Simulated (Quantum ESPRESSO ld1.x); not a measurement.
Values are calculated unless marked as measured or tabulated.
At I, configuration [Hg] 6p5 (the NIST ground configuration).

Code: ld1.x of Quantum ESPRESSO 7.5. Model: Dirac Kohn-Sham, PBE, spin-unpolarised, spherical densities, point nucleus; open shells fill j = l - 1/2 first.

Energy parts (hartree):
| part | energy |
|---|---|
| total | -22927.68 |
| kinetic | 27082.01 |
| electron-nucleus | -58354.15 |
| Hartree | 8760.18 |
| exchange-correlation | -415.72 |

Orbitals (lengths in bohr, moments of r in powers of bohr):
[
 {"orbital": "1s1/2", "occ.": "2", "eigenvalue (hartree)": "-3519.04", "<r^4>": "2.949e-07", "<1/r>": "107.4"},
 {"orbital": "2s1/2", "occ.": "2", "eigenvalue (hartree)": "-637.321", "<r^4>": "0.00004160", "<1/r>": "26.72"},
 {"orbital": "2p1/2", "occ.": "2", "eigenvalue (hartree)": "-612.756", "<r^4>": "0.00002434", "<1/r>": "26.64"},
 {"orbital": "2p3/2", "occ.": "4", "eigenvalue (hartree)": "-517.180", "<r^4>": "0.00004102", "<1/r>": "20.80"},
 {"orbital": "3s1/2", "occ.": "2", "eigenvalue (hartree)": "-155.457", "<r^4>": "0.001493", "<1/r>": "9.780"},
 {"orbital": "3p1/2", "occ.": "2", "eigenvalue (hartree)": "-144.362", "<r^4>": "0.001286", "<1/r>": "9.682"},
 {"orbital": "3p3/2", "occ.": "4", "eigenvalue (hartree)": "-122.815", "<r^4>": "0.001886", "<1/r>": "8.149"},
 {"orbital": "3d3/2", "occ.": "4", "eigenvalue (hartree)": "-104.812", "<r^4>": "0.001222", "<1/r>": "8.051"},
 {"orbital": "3d5/2", "occ.": "6", "eigenvalue (hartree)": "-100.283", "<r^4>": "0.001368", "<1/r>": "7.719"},
 {"orbital": "4s1/2", "occ.": "2", "eigenvalue (hartree)": "-36.5981", "<r^4>": "0.03192", "<1/r>": "4.167"},
 {"orbital": "4p1/2", "occ.": "2", "eigenvalue (hartree)": "-31.7345", "<r^4>": "0.03331", "<1/r>": "4.054"},
 {"orbital": "4p3/2", "occ.": "4", "eigenvalue (hartree)": "-26.3538", "<r^4>": "0.04774", "<1/r>": "3.526"},
 {"orbital": "4d3/2", "occ.": "4", "eigenvalue (hartree)": "-18.4886", "<r^4>": "0.05337", "<1/r>": "3.334"},
 {"orbital": "4d5/2", "occ.": "6", "eigenvalue (hartree)": "-17.4856", "<r^4>": "0.05925", "<1/r>": "3.218"},
 {"orbital": "4f5/2", "occ.": "6", "eigenvalue (hartree)": "-7.23757", "<r^4>": "0.07889", "<1/r>": "2.905"},
 {"orbital": "4f7/2", "occ.": "8", "eigenvalue (hartree)": "-6.99896", "<r^4>": "0.08334", "<1/r>": "2.861"},
 {"orbital": "5s1/2", "occ.": "2", "eigenvalue (hartree)": "-6.81487", "<r^4>": "0.6928", "<1/r>": "1.770"},
 {"orbital": "5p1/2", "occ.": "2", "eigenvalue (hartree)": "-5.07957", "<r^4>": "0.8978", "<1/r>": "1.651"},
 {"orbital": "5p3/2", "occ.": "4", "eigenvalue (hartree)": "-3.98422", "<r^4>": "1.334", "<1/r>": "1.458"},
 {"orbital": "5d3/2", "occ.": "4", "eigenvalue (hartree)": "-1.52280", "<r^4>": "3.163", "<1/r>": "1.196"},
 {"orbital": "5d5/2", "occ.": "6", "eigenvalue (hartree)": "-1.37914", "<r^4>": "3.645", "<1/r>": "1.152"},
 {"orbital": "6s1/2", "occ.": "2", "eigenvalue (hartree)": "-0.70034", "<r^4>": "28.64", "<1/r>": "0.6634"},
 {"orbital": "6p1/2", "occ.": "2", "eigenvalue (hartree)": "-0.31999", "<r^4>": "70.10", "<1/r>": "0.5414"},
 {"orbital": "6p3/2", "occ.": "3", "eigenvalue (hartree)": "-0.21208", "<r^4>": "133.7", "<1/r>": "0.4605"}
]

The highest occupied level is 6p3/2 at -5.771 eV. For comparison, the ionisation energy in NIST's Atomic Spectra Database is 9.318 eV (measured). In exact Kohn-Sham theory the highest level is minus the ionisation energy, but local and semilocal functionals leave it too shallow, through self-interaction and a potential that decays too fast; potentials with the right tail come closer. The density falls to 0.001 e/bohr^3 at r = 4.65 bohr.

Beside tabulated values, note that spin-unpolarised runs miss the spin-polarisation part of the exchange energy of open shells.

Timing: the calculation behind this needed 2.1 s of wall time on one thread (processor not recorded).
